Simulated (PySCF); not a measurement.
Isomers of C7H5F3O2, from PBE0-D3(BJ)/def2-SVP geometry optimisation, gas phase (PySCF). One conformer each, no zero-point energy, no frequencies.

Question: Which is lower in electronic energy at this level?
A. `[O:1]=[C:2]1[CH2:3][C:4](=[O:5])[C@@H:6]([C:7]([F:8])=[C:9]([F:10])[F:11])[CH2:12]1` with C4–C6–C7–F8 68°, O1–C2–C3–C4 -171°, C2–C3–C4–O5 -174°, C3–C4–C6–C7 -145°, C4–C6–C12–C2 24°: A = 1820, B = 526.9, C = 498.1 MHz, dipole 1.11 D
B. `[OH:1][c:2]1[cH:3][cH:4][c:5]([O:6][C:7]([F:8])([F:9])[F:10])[cH:11][cH:12]1` with H–O1–C2–C3 0°, C4–C5–O6–C7 165°: A = 2763, B = 474.7, C = 436.2 MHz, dipole 2.90 D

Answer: B. That is `Oc1ccc(OC(F)(F)F)cc1` (4-(trifluoromethoxy)phenol), 40.0 kcal/mol below the other.

```tsv
SMILES	mapped SMILES	E (Eh)	relative (kcal/mol)	relative (kJ/mol)	dipole (D)
Oc1ccc(OC(F)(F)F)cc1	[OH:1][c:2]1[cH:3][cH:4][c:5]([O:6][C:7]([F:8])([F:9])[F:10])[cH:11][cH:12]1	-718.47269	0.0	0.0	2.90
O=C1CC(=O)[C@@H](C(F)=C(F)F)C1	[O:1]=[C:2]1[CH2:3][C:4](=[O:5])[C@@H:6]([C:7]([F:8])=[C:9]([F:10])[F:11])[CH2:12]1	-718.40891	40.0	167.4	1.11
```

As drawn, the lower has an aromatic ring and an O–H bond, which the higher lacks; the higher has a C=O bond and a C=C bond outside aromatic rings, which the lower lacks.

Time and hardware: of two timed runs behind this (PBE0-D3(BJ)/def2-SVP geometry optimisation; inputs of 17 atoms), the shorter took 3.4 min of wall time and the longer 6.1 min, on one thread (processor not recorded).
